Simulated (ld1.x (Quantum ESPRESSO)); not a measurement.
# Building the TM potential for lanthanum (PBE, fully relativistic).

```json
{"Element": "La", "Generator": "ld1.x (Quantum ESPRESSO) 7.5", "Type": "norm-conserving Troullier–Martins (Kleinman–Bylander form)", "Functional": "PBE", "Relativity": "fully relativistic", "Frozen core": "[Kr] 4d10", "Valence charge": "11", "Reference configuration": "4f0 5s2 5p6 5d1 6s2 6p0", "Partial waves": "5p (bound): rc 2.80 bohr; 5d (bound): rc 2.40 bohr; 4f (bound, empty): rc 1.10 bohr; 5s (bound): rc 2.40 bohr", "Local potential": "the s channel", "Core correction": "a·sin(br)/r model core inside 1.10 bohr"}
```

Open shells are filled in proportion to 2j + 1 (rel_dist='average').

Occupied shells without a wave of their own: 6s. They enter only through the test configuration that unscreens the potential, and ld1.x also counts them in the model core charge.

All-electron outer shells of the reference configuration (PBE, scalar-relativistic, ld1.x):

```csv
shell,level (eV),outermost node (bohr),outermost maximum (bohr)
4p,-200.00,0.34,0.63
4d,-103.85,0.32,0.68
5s,-38.92,0.77,1.41
5p,-22.40,0.83,1.58
4f,-4.35,–,0.75
6s,-3.68,1.86,3.84
5d,-3.09,0.95,2.21
6p,-1.35,2.21,4.93
```

(1) Does the generator finish with these settings?

## Answers

(1) No. ld1.x (Quantum ESPRESSO) 7.5 stopped with "run_pseudo: Errors in PS-KS equation": the pseudo-atom solver did not find the valence states with the expected number of nodes, which is the usual sign of a ghost state. Before that it printed "Warning: n=2, l=1 expected 0 nodes, found 1".

Timing: the run behind this lasted 0.7 s of wall time on one thread (processor not recorded).
